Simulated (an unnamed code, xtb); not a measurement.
Two isomers of C5H4FNO

Structure X: `CC(=O)/C(F)=C\C#N`, a singlet. Structure Y: `N#CC1=CC[C@H](F)O1`, a singlet. Both are isolated molecules in the gas phase, relaxed with PBE-D3(BJ)/def2-SVP; the shapes shown needn't be the lowest conformers.

X (Å):

```tsv
atom	x (Å)	y (Å)	z (Å)
C	-0.2193	-2.4641	2.0553
C	0.0479	-1.2014	1.2714
C	-0.6560	-1.0777	-0.0525
C	-0.5622	-0.0321	-0.9165
C	0.2232	1.1335	-0.7165
F	-1.4424	-2.1157	-0.3787
N	0.8256	2.1424	-0.6754
O	0.7847	-0.3028	1.6476
H	-1.3032	-2.5663	2.2705
H	0.3541	-2.4328	2.9981
H	0.0664	-3.3581	1.4632
H	-1.1427	-0.0895	-1.8521
```

Y (Å):

```xyz
12

C    -2.4983   -2.0791    0.6699
C    -1.1937   -1.5091    0.5994
C    -0.1083   -1.7622    1.3709
C     1.0205   -0.9243    0.8390
C     0.2881    0.0152   -0.1366
F     0.0738    1.2395    0.4596
N    -3.5644   -2.5651    0.7403
O    -0.9741   -0.5811   -0.4028
H    -0.0659   -2.4688    2.2063
H     1.7844   -1.5449    0.3207
H     1.5445   -0.3240    1.6104
H     0.7883    0.1953   -1.1098
```

Quicker runs give these differences E(Y) − E(X): GFN2-xTB −17.3 kcal/mol; HF/STO-3G −26.7 kcal/mol (at GFN2-xTB geometries); r2SCAN-D4/def2-SVP −0.9 kcal/mol (at GFN2-xTB geometries).

Problem. Estimate E(Y) − E(X) at the level CCSD(T)/def2-SVP + ΔMP2/def2-TZVPP.

Solution. Not settled: CCSD(T)/def2-SVP + ΔMP2/def2-TZVPP gives E(Y) − E(X) = −3.7 kcal/mol, but this leans on the basis-set step: CCSD(T) alone gives −0.4 kcal/mol.

The same difference at several levels:

```
                             level             geometry  E(Y) − E(X) (kcal/mol)  departure from the last row (kcal/mol)  job, with rough time for the two
                          GFN2-xTB             GFN2-xTB                     −17.3                                   −13.5                      optimisation
                         HF/STO-3G             GFN2-xTB                     −26.7                                   −23.0              single point, 0.36 s
                r2SCAN-D4/def2-SVP             GFN2-xTB                      −0.9                                    +2.8               single point, 3.5 s
               PBE-D3(BJ)/def2-SVP  PBE-D3(BJ)/def2-SVP                      −0.5                                    +3.2                optimisation, 24 s
                       HF/def2-SVP  PBE-D3(BJ)/def2-SVP                      −2.1                                    +1.6           part of the CCSD(T) run
                      MP2/def2-SVP  PBE-D3(BJ)/def2-SVP                      −0.6                                    +3.1           part of the CCSD(T) run
                  CCSD(T)/def2-SVP  PBE-D3(BJ)/def2-SVP                      −0.4                                    +3.3                      single point
CCSD(T)/def2-SVP + ΔMP2/def2-TZVPP  PBE-D3(BJ)/def2-SVP                      −3.7                                                        single point, 69 s
```

As drawn, Y has 2 C–O in place of 1 C=O. Structure X has no ring, Y a 5-membered ring.

PBE-D3(BJ)/def2-SVP, CCSD(T)/def2-SVP find them nearly level. The largest departure from CCSD(T)/def2-SVP + ΔMP2/def2-TZVPP is that of HF/STO-3G, 23.0 kcal/mol. The last row adds to CCSD(T) the change of the MP2 difference between the two basis sets, here −3.3 kcal/mol, a large step that makes the value less sure.

With thermal terms from frequencies at re-optimised GFN2-xTB minima (ideal gas, soft modes damped towards free rotors, one conformer each, 298.15 K, 1 atm): on the last row, ΔE + ΔZPE = −1.9, ΔH = −2.8, ΔG = −0.7 kcal/mol.

The correlated steps freeze 8 core orbitals. Mirror images aren't counted in ΔG. Programs: unnamed code, xtb 6.7.1; the last row on 4 threads of Arm Neoverse V1 on a shared host.

Wall times with 12 atoms in the input: unnamed code (10 runs), 0.18 to 26 s each. They ran on 4 threads of Arm Neoverse V1. The times give a sense of scale. The machines were shared with other jobs. The unnamed code was a development build.
